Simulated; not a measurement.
Minus the highest occupied eigenvalue as an estimate of the ionisation energy, Nb to Nb19+. The LB94 potential has the -1/r tail that LDA and GGA lack but no energy functional. All-electron calculation, Dirac Kohn-Sham, LB94 model potential, spin-unpolarised, spherical densities, finite nucleus; open shells fill j = l - 1/2 first; Fermi nuclear charge, rms radius 4.324 fm. Program: a radial shooting solver on a logarithmic mesh with Libxc functionals.

| species | configuration | HOMO | -e(HOMO) (eV) | <r> (bohr) | IE, NIST (eV) | kind |
|---|---|---|---|---|---|---|
| Nb | [Kr] 4d4 5s1 | 4d3/2 | 7.179 | 2.07 | 6.759 | exp. |
| Nb+ | [Kr] 4d4 | 4d3/2 | 14.793 | 1.98 | 14.320 | semi-emp. |
| Nb2+ | [Kr] 4d3 | 4d3/2 | 25.665 | 1.81 | 25.040 | semi-emp. |
| Nb3+ | [Kr] 4d2 | 4d3/2 | 38.025 | 1.69 | 37.61 | exp. |
| Nb4+ | [Kr] 4d1 | 4d3/2 | 51.647 | 1.60 | 50.573 | exp. |
| Nb5+ | [Kr] | 4p3/2 | 101.82 | 1.24 | 102.07 | semi-emp. |
| Nb6+ | [Ar] 3d10 4s2 4p5 | 4p3/2 | 119.97 | 1.21 | 119.1 | exp. |
| Nb7+ | [Ar] 3d10 4s2 4p4 | 4p3/2 | 138.82 | 1.18 | 136 | theory |
| Nb8+ | [Ar] 3d10 4s2 4p3 | 4p3/2 | 158.35 | 1.15 | 159 | semi-emp. |
| Nb9+ | [Ar] 3d10 4s2 4p2 | 4p1/2 | 181.68 | 1.10 | 180 | theory |
| Nb10+ | [Ar] 3d10 4s2 4p1 | 4p1/2 | 202.87 | 1.08 | 200.3 | semi-emp. |
| Nb11+ | [Ar] 3d10 4s2 | 4s1/2 | 251.43 | 1.01 | 246.1 | semi-emp. |
| Nb12+ | [Ar] 3d10 4s1 | 4s1/2 | 274.96 | 0.992 | 268.59 | exp. |
| Nb13+ | [Ar] 3d10 | 3d5/2 | 478.52 | 0.424 | 483 | semi-emp. |
| Nb14+ | [Ar] 3d9 | 3d5/2 | 528.59 | 0.415 | 530 | theory |
| Nb15+ | [Ar] 3d8 | 3d5/2 | 580.37 | 0.406 | 581 | theory |
| Nb16+ | [Ar] 3d7 | 3d5/2 | 633.82 | 0.398 | 636 | theory |
| Nb17+ | [Ar] 3d6 | 3d5/2 | 688.92 | 0.390 | 688 | theory |
| Nb18+ | [Ar] 3d5 | 3d5/2 | 745.65 | 0.383 | 758 | theory |
| Nb19+ | [Ar] 3d4 | 3d3/2 | 807.95 | 0.373 | 816 | theory |

Reference values: NIST Atomic Spectra Database (exp. = measured, semi-emp. = semi-empirical, theory = theoretical value adopted there). Spin polarisation and multiplet splitting are left out.

Beside tabulated values, note that spin-unpolarised runs miss the spin-polarisation part of the exchange energy of open shells.

Cost: 20 timed runs behind this took 0.07 to 3.7 s of wall time each (median 0.1 s), on one thread (processor not recorded).
